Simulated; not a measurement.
CH3ClFNbS, SMILES `[CH3][Nb]([F])(=[S])[Cl]`. The species carries charge 0 and has multiplicity 1. Nb: def2 effective core potential. The geometry is a stationary point of PBE0-D4/def2-TZVP.

```xyz
8

C    -0.230    0.967   -0.554
Nb    0.191   -0.781    0.567
F    -0.048   -0.367    2.357
S    -1.292   -2.156   -0.087
Cl    2.269   -1.486   -0.038
H    -1.241    1.328   -0.346
H     0.500    1.735   -0.273
H    -0.149    0.760   -1.625
```

Task: What is the dipole moment at r2SCAN/def2-TZVPP? (Estimate.)

Result: the program gave: 2.15 D, with components (0.54, 2.03, -0.49) D in this frame, pointing from negative to positive charge.

Task: And with PBE, B3LYP, ωB97M-V? (Best estimate.)

Result: Computed: PBE 2.00 D, B3LYP 2.05 D, ωB97M-V 2.07 D.

Task: Give the Mulliken charges with r2SCAN, PBE, ωB97M-V in def2-TZVPP. (Estimate.)

Result: the program gave:
| atom | r2SCAN | PBE | ωB97M-V |
| --- | --- | --- | --- |
| C1 | -0.34 | -0.43 | -0.48 |
| Nb2 | 1.06 | 0.99 | 0.94 |
| F3 | -0.35 | -0.31 | -0.36 |
| S4 | -0.37 | -0.34 | -0.29 |
| Cl5 | -0.29 | -0.27 | -0.25 |
| H6 | 0.10 | 0.13 | 0.15 |
| H7 | 0.09 | 0.12 | 0.13 |
| H8 | 0.10 | 0.13 | 0.15 |

B3LYP here is the variant with VWN-RPA as its local correlation; programs differ in this.

Wall times of runs on this molecule (8 atoms): PBE0-D4/def2-TZVPP single point, 4 s; B97M-V/def2-TZVPP single point, 13 s; wB97M-V/def2-TZVPP single point, 16 s; PBE0-D4/def2-TZVP relaxation, 27 s; PBE0-D4/def2-TZVP vibrational analysis, 2.2 min. They ran on 4 threads of Arm Neoverse V1. The hosts were shared, so the times are rough. The program was a development build.
